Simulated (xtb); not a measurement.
Cl2Sn, triplet, geometry from GFN2-xTB (such geometries of metal compounds can be far from the true shape) (the spin is typed, not shown lowest).

xtb was given this input:
```
$ xtb mol.xyz --gfn 0 --uhf 2 --alpb benzene --json

# file mol.xyz
3

Sn     0.00993257    -0.00944619     0.58952790
Cl     1.24741626     1.57493270    -0.86320274
Cl    -1.27662969    -1.54714980    -0.87070284
```

Problem. What does this run give for the partial charges in atom order, total energy?

Solution. 
partial charges in atom order: Sn1 0.54, Cl2 -0.27, Cl3 -0.27
total energy: -10.852686 Ha
